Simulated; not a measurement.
A set of 12 reactions (group exchange), with CCSD(T)/CBS values in kJ/mol:

```csv
reaction,ΔE
`O[SiH]([SiH3])[TeH]` + `[CH3][AlH2]` → `[CH3][AlH][TeH]` + `O[SiH2][SiH3]`,-56.2
`CN(C)BN` + `C[O][InH][Cl]` → `C[O][In]([CH3])[Cl]` + `CNBN`,-59.9
`CNB(C)Cl` + CH₄ → `CB(C)Cl` + CH₃NH₂,137.5
`N=C([SiH3])[SiH3]` + `FCCl` → `FC([SiH3])Cl` + `N=C[SiH3]`,11.2
`CC([SiH3])(Cl)Cl` + `C=CC[SiH3]` → `[SiH3]/C=C/C[SiH3]` + `CC(Cl)Cl`,-15.1
`[AlH2][CH2][InH2]` + `CCI` → `[AlH2][CH2]CI` + `[CH3][InH2]`,35.6
`B/C(C)=C/F` + `CO[CH2][AlH2]` → `[BH2][AlH][CH2]OC` + `C/C=C\F`,75.5
`CNB(C)Cl` + `CC1=CCCC1` → `CC1=C(C)CCC1` + `CB(N)Cl`,-45.0
`CNC` + `C[S][GeH2][Cl]` → `C[S][GeH]([CH3])[Cl]` + CH₃NH₂,-63.9
`B[SiH2]CF` + `[CH3][SbH2]` → `B[SiH2][SbH][CH3]` + `CF`,-108.6
`[NH2][Sn]([F])([F])[F]` + CH₄ → `[CH3][Sn]([F])([F])[F]` + NH₃,-3.4
`O[SiH2]/C=C/[SeH]` + `CC#N` → `N#CC[SeH]` + `C=C[SiH2]O`,33.9
```

Gas-phase electronic energies from the program, PBE0-D4/def2-TZVP geometries. CCSD(T)/CBS is the MP2 limit (def2-TZVPP, def2-QZVPP) plus CCSD(T) − MP2 in def2-TZVPP, frozen cores. This one scheme is used for every species. Double bonds are as drawn, so ΔE can hold a change between cis and trans. DFT in def2-TZVPP. B3LYP here is the variant with VWN-RPA as its local correlation; programs differ in this. def2 core potentials past Kr. For Ge, I, In, Sb, Se, Sn, Te outer-core shells are correlated without core-valence functions, which leaves a few kJ/mol of doubt a bond. Scalar relativity is left out up to krypton. Each species was taken in one conformer, which may not be the lowest. Close contacts that the SMILES don't draw, and that count in the energies: H···B 1.38 Å in `B[SiH2][SbH][CH3]`.

Question: Give the mean, mean absolute and largest difference (level minus CCSD(T)/CBS, kJ/mol) for: PBE-D4, ωB97X-V, PBE, r2SCAN, B3LYP, HF/def2-TZVPP, MP2/def2-TZVPP, SCS-MP2/def2-TZVPP, CCSD/def2-TZVPP, CCSD(T)/def2-TZVPP, HF/def2-QZVPP, MP2/def2-QZVPP, SCS-MP2/def2-QZVPP, CCSD/CBS(def2). (Estimate.)

Answer: Computed: 
| level | mean | mean absolute | largest |
| --- | --- | --- | --- |
| PBE-D4 | -2.5 | 7.2 | -24.3 |
| ωB97X-V | 2.5 | 4.4 | 20.2 |
| PBE | -2.7 | 6.4 | -20.8 |
| r2SCAN | -0.9 | 4.3 | -11.3 |
| B3LYP | 1.9 | 5.6 | 24.4 |
| HF/def2-TZVPP | 9.1 | 16.1 | 89.8 |
| MP2/def2-TZVPP | -0.1 | 3.9 | 12.0 |
| SCS-MP2/def2-TZVPP | 2.5 | 3.6 | 14.3 |
| CCSD/def2-TZVPP | 1.8 | 4.1 | 24.3 |
| CCSD(T)/def2-TZVPP | 0.9 | 2.2 | 10.0 |
| HF/def2-QZVPP | 9.4 | 16.2 | 89.8 |
| MP2/def2-QZVPP | -0.5 | 4.5 | -16.6 |
| SCS-MP2/def2-QZVPP | 2.1 | 2.8 | 14.4 |
| CCSD/CBS(def2) | 0.8 | 2.3 | 14.3 |

The largest T1 diagnostic in the set is 0.016, for `C[O][InH][Cl]` (customary mark 0.02).

CCSD(T)/CBS is a level of theory with its own doubt, and the functionals carry their triple-zeta basis error, so these figures describe this set and don't rank the functionals.

Wall-clock times of runs on species here (4 to 19 atoms): PBE-D4/def2-TZVPP single point (45 runs), 0.3 to 37 s each on 2 to 4 threads, plus one NVIDIA H100 GPU for 3 of the runs; wB97X-V/def2-TZVPP single point (45 runs), 0.75 to 18 s each on 2 to 4 threads, plus one NVIDIA H100 GPU for 3 of the runs; PBE0-D4/def2-TZVP relaxation (44 runs), 0.85 s to 2.4 min each on 2 to 4 threads, plus one NVIDIA H100 GPU for 3 of the runs; PBE0-D4/def2-TZVP vibrational analysis (39 runs), 1.7 s to 4 min each on 2 to 4 threads, plus one NVIDIA H100 GPU for 2 of the runs. They ran on various AMD EPYC, Arm Neoverse and Intel Xeon processors (where recorded). Some hosts and some GPUs were shared, and the program was a development build.
